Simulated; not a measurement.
Q: Species: Lv. Configuration: [Rn] 5f14 6d9.5 7s2 7p4.5 (fractional occupations, a model configuration). Method: Dirac Kohn-Sham, PBE, spin-unpolarised, spherical densities, finite nucleus; open shells fill j = l - 1/2 first; Fermi nuclear charge, rms radius 6.12 fm (estimated from 0.836 A^(1/3) + 0.57 fm); computed with a radial shooting solver on a logarithmic mesh with Libxc functionals. Some entries of the table are withheld. Estimate them.

orbital  occ.  eigenvalue (Ry)  <r> (bohr)  <r^2> (bohr^2)
1s1/2       2        -15506.87    0.009155       0.0001238
2s1/2       2        -3208.286     0.03748        0.001744
2p1/2       2        -3140.139     0.02864             (1)
2p3/2       4        -2161.254     0.04281             (2)
3s1/2       2        -867.4254         (3)         0.01164
3p1/2       2        -831.2067     0.09192         0.01005
3p3/2       4        -593.0294      0.1172         0.01603
3d3/2       4        -533.5389         (4)         0.01168
3d5/2       6        -494.8438         (5)         0.01317
4s1/2       2              (6)      0.2148         0.05236
4p1/2       2        -234.3646      0.2096         0.05034
4p3/2       4        -165.6923      0.2552         0.07410
4d3/2       4        -136.5079      0.2462         0.06986
4d5/2       6        -125.8878      0.2579         0.07645
4f5/2       6        -87.70244      0.2368             (7)
4f7/2       8        -84.54120      0.2423             (8)
5s1/2       2        -68.39859      0.4225          0.2000
5p1/2       2        -59.90639      0.4271          0.2053
5p3/2       4        -39.73514      0.5146          0.2973
5d3/2       4        -27.22706      0.5396          0.3298
5d5/2       6        -24.44989      0.5646          0.3607
6s1/2       2        -13.92911      0.8443          0.7935
6p1/2       2        -10.68142      0.8900          0.8847
5f5/2       6         -9.51703      0.6344          0.4651
5f7/2       8         -8.89008      0.6492          0.4870
6p3/2       4         -6.06256       1.106           1.367
6d3/2       4         -2.19638       1.354           2.083
6d5/2     5.5         -1.78153       1.445           2.380
7s1/2       2              (9)       1.959           4.303
7p1/2       2         -0.78597       2.320           6.121
7p3/2     2.5         -0.29964       3.328           12.79

A: 
(1) 2p1/2 <r^2> (bohr^2): 0.001095
(2) 2p3/2 <r^2> (bohr^2): 0.002242
(3) 3s1/2 <r> (bohr): 0.1000
(4) 3d3/2 <r> (bohr): 0.09964
(5) 3d5/2 <r> (bohr): 0.1063
(6) 4s1/2 eigenvalue (Ry): -252.7811
(7) 4f5/2 <r^2> (bohr^2): 0.06462
(8) 4f7/2 <r^2> (bohr^2): 0.06748
(9) 7s1/2 eigenvalue (Ry): -1.56776

Run time: the run behind this took 0.28 s on one thread (processor not recorded).
